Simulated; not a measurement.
Born–Oppenheimer molecular dynamics of H$_{8}$OSSi$_{3}$ (13 atoms, charge 0, multiplicity 1). It starts from a relaxed structure.

The calculation used an electronic-structure code, RKS PBE/STO-3G.

```
ensemble                      : NVE (velocity Verlet)
time step                     : 0.5 fs
steps asked                   : 225
starting velocities drawn for : 300 K
masses                        : H 2.014 u
seed                          : 952888
```

Frames 0.5 fs apart, positions in Å.

Velocities at 30 fs (Å/ps):

```
O -1.69 1.44 -0.73
Si -0.28 -0.68 0.24
Si 1.84 2.24 -0.57
Si -1.67 0.14 -1.17
S 2.23 -1.96 1.16
H 8.59 -1.20 -3.08
H -10.50 -4.76 4.49
H -1.72 16.00 15.45
H -12.77 -9.66 7.15
H -1.42 11.17 -0.30
H 1.07 -7.11 -5.92
H 2.75 3.65 -14.77
H -6.56 -12.18 5.21
```

```xyz
13
Properties=species:S:1:pos:R:3 time_fs=30 energy_less_start_eV=0.207 T=155
O -2.235 0.276 2.071
Si -0.830 -0.579 1.415
Si 0.241 0.617 -0.219
Si 1.901 -0.491 -1.241
S -1.039 1.161 -1.846
H -2.936 0.382 1.284
H 0.010 -0.822 2.602
H -1.222 -1.877 0.960
H 0.745 1.795 0.437
H 2.672 0.372 -2.206
H 2.806 -1.133 -0.323
H 1.417 -1.592 -2.121
H -2.014 1.692 -1.071
13
Properties=species:S:1:pos:R:3 time_fs=30.5 energy_less_start_eV=0.223 T=144
O -2.236 0.277 2.071
Si -0.830 -0.579 1.415
Si 0.242 0.618 -0.220
Si 1.900 -0.491 -1.242
S -1.038 1.160 -1.846
H -2.931 0.381 1.282
H 0.005 -0.824 2.604
H -1.223 -1.870 0.968
H 0.739 1.791 0.441
H 2.671 0.377 -2.206
H 2.807 -1.137 -0.325
H 1.419 -1.590 -2.128
H -2.017 1.686 -1.068
13
Properties=species:S:1:pos:R:3 time_fs=31 energy_less_start_eV=0.235 T=136
O -2.237 0.277 2.070
Si -0.830 -0.579 1.415
Si 0.243 0.619 -0.220
Si 1.899 -0.491 -1.243
S -1.037 1.159 -1.845
H -2.925 0.379 1.282
H -0.001 -0.826 2.605
H -1.224 -1.863 0.975
H 0.733 1.787 0.444
H 2.669 0.382 -2.204
H 2.808 -1.140 -0.328
H 1.420 -1.587 -2.134
H -2.021 1.680 -1.065
13
Properties=species:S:1:pos:R:3 time_fs=31.5 energy_less_start_eV=0.243 T=130
O -2.238 0.278 2.070
Si -0.831 -0.580 1.415
Si 0.244 0.620 -0.220
Si 1.899 -0.490 -1.244
S -1.036 1.158 -1.845
H -2.918 0.378 1.281
H -0.006 -0.828 2.607
H -1.226 -1.859 0.981
H 0.728 1.784 0.449
H 2.667 0.386 -2.202
H 2.809 -1.144 -0.330
H 1.421 -1.584 -2.140
H -2.025 1.675 -1.062
13
Properties=species:S:1:pos:R:3 time_fs=32 energy_less_start_eV=0.246 T=128
O -2.239 0.279 2.069
Si -0.831 -0.579 1.416
Si 0.245 0.620 -0.221
Si 1.898 -0.491 -1.245
S -1.034 1.157 -1.844
H -2.911 0.376 1.280
H -0.012 -0.829 2.608
H -1.228 -1.855 0.986
H 0.723 1.782 0.453
H 2.664 0.390 -2.198
H 2.811 -1.147 -0.332
H 1.423 -1.579 -2.144
H -2.029 1.669 -1.058
13
Properties=species:S:1:pos:R:3 time_fs=32.5 energy_less_start_eV=0.244 T=129
O -2.239 0.279 2.069
Si -0.831 -0.579 1.416
Si 0.245 0.621 -0.221
Si 1.897 -0.491 -1.246
S -1.033 1.156 -1.844
H -2.903 0.374 1.280
H -0.018 -0.830 2.608
H -1.231 -1.854 0.990
H 0.719 1.781 0.458
H 2.661 0.393 -2.193
H 2.813 -1.150 -0.333
H 1.424 -1.575 -2.148
H -2.033 1.664 -1.054
13
Properties=species:S:1:pos:R:3 time_fs=33 energy_less_start_eV=0.238 T=133
O -2.240 0.280 2.068
Si -0.832 -0.579 1.417
Si 0.246 0.622 -0.221
Si 1.897 -0.491 -1.248
S -1.032 1.155 -1.843
H -2.894 0.371 1.279
H -0.023 -0.831 2.609
H -1.234 -1.854 0.994
H 0.715 1.782 0.463
H 2.657 0.395 -2.187
H 2.815 -1.153 -0.335
H 1.425 -1.569 -2.152
H -2.038 1.659 -1.051
13
Properties=species:S:1:pos:R:3 time_fs=33.5 energy_less_start_eV=0.228 T=140
O -2.240 0.281 2.068
Si -0.832 -0.578 1.417
Si 0.247 0.623 -0.222
Si 1.896 -0.491 -1.249
S -1.031 1.154 -1.843
H -2.886 0.369 1.278
H -0.029 -0.831 2.610
H -1.237 -1.856 0.996
H 0.712 1.783 0.469
H 2.653 0.397 -2.180
H 2.817 -1.156 -0.336
H 1.426 -1.563 -2.154
H -2.042 1.653 -1.047
13
Properties=species:S:1:pos:R:3 time_fs=34 energy_less_start_eV=0.216 T=149
O -2.241 0.281 2.068
Si -0.832 -0.578 1.418
Si 0.247 0.623 -0.222
Si 1.896 -0.491 -1.251
S -1.030 1.153 -1.842
H -2.877 0.366 1.276
H -0.034 -0.832 2.610
H -1.242 -1.860 0.998
H 0.709 1.785 0.475
H 2.649 0.398 -2.172
H 2.819 -1.159 -0.337
H 1.427 -1.556 -2.156
H -2.045 1.648 -1.044
13
Properties=species:S:1:pos:R:3 time_fs=34.5 energy_less_start_eV=0.202 T=159
O -2.241 0.282 2.067
Si -0.833 -0.577 1.418
Si 0.248 0.623 -0.222
Si 1.896 -0.491 -1.253
S -1.029 1.152 -1.842
H -2.870 0.363 1.272
H -0.040 -0.832 2.610
H -1.246 -1.866 0.999
H 0.707 1.788 0.481
H 2.644 0.399 -2.163
H 2.822 -1.161 -0.339
H 1.427 -1.549 -2.158
H -2.049 1.642 -1.040
13
Properties=species:S:1:pos:R:3 time_fs=35 energy_less_start_eV=0.188 T=168
O -2.241 0.282 2.067
Si -0.834 -0.576 1.419
Si 0.248 0.624 -0.222
Si 1.895 -0.491 -1.254
S -1.028 1.151 -1.841
H -2.862 0.360 1.268
H -0.044 -0.831 2.610
H -1.251 -1.873 0.999
H 0.706 1.792 0.487
H 2.640 0.400 -2.154
H 2.824 -1.163 -0.340
H 1.427 -1.542 -2.159
H -2.052 1.637 -1.037
13
Properties=species:S:1:pos:R:3 time_fs=35.5 energy_less_start_eV=0.177 T=176
O -2.241 0.283 2.067
Si -0.834 -0.575 1.420
Si 0.249 0.624 -0.223
Si 1.895 -0.491 -1.256
S -1.028 1.151 -1.841
H -2.855 0.357 1.263
H -0.049 -0.831 2.611
H -1.256 -1.880 0.998
H 0.705 1.796 0.493
H 2.635 0.401 -2.144
H 2.826 -1.165 -0.342
H 1.427 -1.534 -2.159
H -2.054 1.631 -1.035
```

Of the whole run (112 fs, mean temperature of the second half 139 K): The conserved energy stayed within 0.095 meV per atom of its start (net change 0.055 meV per atom), so the integration is sound. Over the second half the temperature averaged 0.46 of the 300 K drawn at the start: a run that starts near a minimum puts about half its kinetic energy into the potential. A run of 0.11 ps of so small a system gives no equilibrium averages. Limits of this set-up: minimal basis.

The run took 8.5 min on 1 thread of Arm Neoverse V1 (shared host), peak memory 0.088 GiB.
